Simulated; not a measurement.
Program: an electronic-structure code. Geometries: PBE0-D4/def2-TZVP. ΔE: electronic, gas phase. CBS: MP2 limit from def2 TZ/QZ plus the TZ coupled-cluster correction, frozen cores. DFT in def2-TZVPP. B3LYP here is the variant with VWN-RPA as its local correlation; programs differ in this. For Br, Se outer-core shells are correlated without core-valence functions, which leaves a few kJ/mol of doubt a bond. Scalar relativity is left out up to krypton. Each species was taken in one conformer, which may not be the lowest. Close contacts that the SMILES don't draw, and that count in the energies: Se···Al 2.72 Å in `[OH][AlH][CH2][SeH]`; Br···Al 2.72 Å in `[OH][AlH][CH2]Br`.

Reaction (substitution at a C–Se bond): `[OH][AlH][CH2][SeH]` + HBr → `[OH][AlH][CH2]Br` + H₂Se

```json
{"level": "PBE-D4", "ΔE (kJ/mol)": "18.1"}
{"level": "PBE0-D4", "ΔE (kJ/mol)": "18.1"}
{"level": "B3LYP-D4", "ΔE (kJ/mol)": "13.9"}
{"level": "B2PLYP", "ΔE (kJ/mol)": "13.8"}
{"level": "r2SCAN", "ΔE (kJ/mol)": "16.4"}
{"level": "HF/def2-TZVPP", "ΔE (kJ/mol)": "5.5"}
{"level": "SCS-MP2/def2-QZVPP", "ΔE (kJ/mol)": "17.5"}
{"level": "HF/CBS(def2)", "ΔE (kJ/mol)": "5.4"}
```

Q: What does CCSD(T)/CBS give? (An estimate is asked.)

A: Computed: +17.5 kJ/mol. The listed levels differ from it by 0.6, 0.6, -3.6, -3.7, -1.1, -12.0, 0.0, -12.1 kJ/mol.

Largest T1 diagnostic among the species: 0.011.

In def2-TZVPP, CCSD(T) changes the Hartree–Fock value by +12.1 kJ/mol (the triples alone add +1.1 kJ/mol) and MP2 changes it by +15.4 kJ/mol.

CCSD(T)/CBS has its own doubt, a few kJ/mol and more with outer-core shells, so smaller differences from it don't rank the levels.

Wall-clock times of runs on species here (2 to 9 atoms): PBE-D4/def2-TZVPP single point (4 runs), 0.55 to 2.2 s each; B3LYP-D4/def2-TZVPP single point (4 runs), 0.55 to 4.1 s each; PBE0-D4/def2-TZVP relaxation (4 runs), 2.5 to 23 s each; CCSD(T)/def2-TZVPP single point (4 runs), 0.89 s to 2.3 min each. They ran on 2 to 4 threads of various AMD EPYC and Arm Neoverse processors. The hosts were shared with other jobs. The program was a development build.
